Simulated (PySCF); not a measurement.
Match the calculated data to a structure.

All candidates are C4H15NOSi2.

- 1H NMR: chemical shifts (computed TMS as zero) by class: 5.44 (2 H), 5.12 (3 H), 1.25 (9 H), 0.11 (1 H) ppm [GIAO PBE0/pcSseg-1]
- Dipole: 1.52 D [PBE0/pcSseg-1]
- 13C NMR: chemical shifts (computed TMS as zero) by class: 50.2 (1 C), 34.4 (3 C) ppm [GIAO PBE0/pcSseg-1]
- NMR, other nuclei: isotropic shieldings of nuclei other than C and H, by class: 202 (1 N), 326 (1 O), 389 (1 Si), 397 (1 Si) ppm [GIAO PBE0/pcSseg-1]
- Rotational structure: rotational constants A, B, C: 2.838, 0.626, 0.586 GHz [GFN2-xTB]

Gas-phase values; electronic properties from PySCF, density fitting. Levels stand in brackets. Geometry: GFN2-xTB, one conformer, isolated molecule. GFN2-xTB frequencies show an imaginary mode (29i cm⁻¹), so this geometry is no minimum at that level. NMR classes are plain means over equivalent atoms (diastereotopic ones count apart unless rotation or inversion swaps them), as if these changed places fast.

Problem. Which candidate is it?
A. `CC(C)(C)N[SiH2]O[SiH3]`
B. `CCN[SiH2][C@@H](C)O[SiH3]`
C. `CC(C)[Si@@](C)(O)[SiH2]N`
D. `CCO[SiH2]CN(C)[SiH3]`
E. `CC(C)(CN)[SiH2]O[SiH3]`

Solution. A. It is `CC(C)(C)N[SiH2]O[SiH3]`. Numbering: `[CH3:1][C:2]([CH3:3])([CH3:4])[NH:5][SiH2:6][O:7][SiH3:8]`. Its formula, C4H15NOSi2, gives 0 degrees of unsaturation, so no ring and no π bond. 4 carbons fall into 2 classes; from least to most shielded: sp3 carbon bound to nitrogen [C2] (50.2 ppm), methyl carbon [C1/C3/C4] (34.4 ppm, 3 C, up to 5.8 ppm apart in this geometry). Hydrogen classes from least to most shielded: 2 H on an oxygen-bound silicon, Si6 (5.44 ppm), 3 H on an oxygen-bound silicon, Si8 (5.12 ppm), 9 H on 3 methyl carbons, C1/C3/C4 (1.25 ppm), 1 H on a silicon-bound nitrogen, N5 (0.11 ppm). The other shieldings belong to: 202 ppm, silicon-bound nitrogen [N5]; 326 ppm, siloxane oxygen [O7]; 389 ppm, oxygen-bound silicon [Si6]; 397 ppm, oxygen-bound silicon [Si8]. The optimised geometry has point group C1 and is an asymmetric top.

The others, at the same levels:
- `CC(C)(CN)[SiH2]O[SiH3]` fails: it has 3 carbon classes against 2; its computed 13C shifts are 58.0 (1 C), 33.2 (1 C), 23.9 (2 C) ppm, 1H shifts are 5.19 (3 H), 5.09 (2 H), 2.64 (2 H), 1.06 (6 H), 0.44 (2 H) ppm and rotational constant A is 2.550 GHz (against 2.838 GHz).
- `CC(C)[Si@@](C)(O)[SiH2]N` fails: it has 4 carbon classes against 2; its computed 13C shifts are 23.4 (1 C), 19.0 (1 C), 18.9 (1 C), -2.3 (1 C) ppm, 1H shifts are 5.12 (1 H), 4.92 (1 H), 1.07 (1 H), 1.07 (1 H), 1.02 (3 H), 0.95 (3 H), 0.21 (3 H), -0.46 (2 H) ppm and rotational constant A is 1.713 GHz (against 2.838 GHz).
- `CCO[SiH2]CN(C)[SiH3]` fails: it has 4 carbon classes against 2; its computed 13C shifts are 63.6 (1 C), 46.0 (1 C), 41.1 (1 C), 19.1 (1 C) ppm, 1H shifts are 4.99 (2 H), 4.72 (3 H), 4.05 (2 H), 2.72 (3 H), 2.69 (2 H), 1.36 (3 H) ppm and rotational constant A is 1.888 GHz (against 2.838 GHz).
- `CCN[SiH2][C@@H](C)O[SiH3]` fails: it has 4 carbon classes against 2; its computed 13C shifts are 65.7 (1 C), 41.8 (1 C), 22.2 (1 C), 19.4 (1 C) ppm, 1H shifts are 4.93 (3 H), 4.70 (1 H), 4.57 (1 H), 3.84 (1 H), 3.28 (1 H), 2.61 (1 H), 1.40 (3 H), 1.16 (3 H), 0.07 (1 H) ppm and rotational constant A is 2.189 GHz (against 2.838 GHz).

Each candidate is one conformer, not necessarily the lowest. The conformers computed, where there is a choice (atom-mapped SMILES and torsion angles):
- `[CH3:1][C:2]([CH3:3])([CH3:4])[NH:5][SiH2:6][O:7][SiH3:8]`: C1–C2–N5–Si6 -85°, C2–N5–Si6–O7 168°, N5–Si6–O7–Si8 39°
- `[CH3:1][C:2]([CH3:3])([CH2:4][NH2:5])[SiH2:6][O:7][SiH3:8]`: C1–C2–C4–N5 174°, C1–C2–Si6–O7 55°, C2–Si6–O7–Si8 30°, H–N5–C4–C2 56°, H–N5–C4–C2 -64°
- `[CH3:1][CH:2]([CH3:3])[Si@@:4]([CH3:5])([OH:6])[SiH2:7][NH2:8]`: C1–C2–Si4–C5 78°, C2–Si4–Si7–N8 86°, H–O6–Si4–C2 -63°, H–N8–Si7–Si4 174°, H–N8–Si7–Si4 -48°
- `[CH3:1][CH2:2][O:3][SiH2:4][CH2:5][N:6]([CH3:7])[SiH3:8]`: C1–C2–O3–Si4 78°, C2–O3–Si4–C5 180°, O3–Si4–C5–N6 61°, Si4–C5–N6–C7 71°
- `[CH3:1][CH2:2][NH:3][SiH2:4][C@@H:5]([CH3:6])[O:7][SiH3:8]`: C1–C2–N3–Si4 148°, C2–N3–Si4–C5 180°, N3–Si4–C5–C6 -179°, Si4–C5–O7–Si8 177°

Time and hardware: 5 timed runs behind this (PBE0/pcSseg-1 NMR shielding; inputs of 23 atoms) took 56 s to 2.4 min of wall time each (median 83 s), on one thread of various Arm Neoverse and Intel Xeon processors. The hosts were shared with other jobs.
